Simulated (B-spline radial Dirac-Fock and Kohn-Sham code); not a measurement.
Level of theory: Dirac-Fock (average of configuration) total-energy differences with a finite nucleus, the Breit interaction including its frequency dependence, and self-energy and vacuum-polarisation corrections; a radial atomic solver. Correlation energy is missing from these numbers.

Q: An atom or ion in its tabulated ground configuration has these computed binding energies (the last is its least bound level). Which is it?

```
level  binding energy (eV)
    K             153853.1
   L1              33812.6
   M1              12033.0
   M3              10011.8
   M4               9392.6
   N1               5852.1
 N2,3               5298.4
```

A: No⁶⁹⁺: Z = 102 with 33 electrons, [Ar] 3d10 4s2 4p3. The hydrogen-like estimate √(E/Ry) = 106.3 for the K level lies 4.3 above Z (screening lowers it, relativity raises it); the outermost level, at 5298.4 eV, fixes the charge.
